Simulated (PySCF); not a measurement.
1,1,1-trifluoroethane (C2H3F3), SMILES CC(F)(F)F. Atoms are numbered in the order given.

```xyz
8

C      0.0000     0.0000     1.4742
C      0.0000     0.0000    -0.0305
F     -1.0836    -0.6256    -0.5253
F      1.0836    -0.6256    -0.5253
F      0.0000     1.2512    -0.5253
H     -0.8966     0.5177     1.8406
H      0.8966     0.5177     1.8406
H      0.0000    -1.0353     1.8406
```

The structure is a stationary point at B3LYP-D3(BJ)/def2-SVP.

Computed with PBE/def2-TZVP (PySCF).

ESP charges are fitted to the potential on shells at 1.4 to 2.0 van der Waals radii. Atomic charges (e):

```
atom  ESP fit  Mulliken  Löwdin  IAO  meta-Löwdin
----  -------  --------  ------  ---  -----------
C1      -0.62     -0.37   -0.27  [?]        -0.39
C2       0.65      0.38   -0.76  [?]         0.75
F3      -0.20     -0.14    0.20  [?]        -0.26
F4      -0.20     -0.14    0.20  [?]        -0.26
F5      -0.20     -0.14    0.20  [?]        -0.26
H6       0.19      0.14    0.14  [?]         0.14
H7       0.19      0.14    0.14  [?]         0.14
H8       0.19      0.14    0.14  [?]         0.14
```

Question: Some entries are withheld; supply them. (Estimate from the structure and the level; the computed values follow.)

Answer: 
- C1, IAO: -0.48
- C2, IAO: 0.79
- F3, IAO: -0.28
- F4, IAO: -0.28
- F5, IAO: -0.28
- H6, IAO: 0.18
- H7, IAO: 0.18
- H8, IAO: 0.18

Question: Give the Mayer and Wiberg (Löwdin basis) orders of the bonds. (Estimate from the structure and the level; the computed values follow.)

Answer: 
```tsv
bond	Mayer	Wiberg
C1–C2	1.03	1.27
C2–F3	1.16	1.77
C2–F4	1.16	1.77
C2–F5	1.16	1.77
C1–H6	0.95	0.89
C1–H7	0.95	0.89
C1–H8	0.95	0.89
```
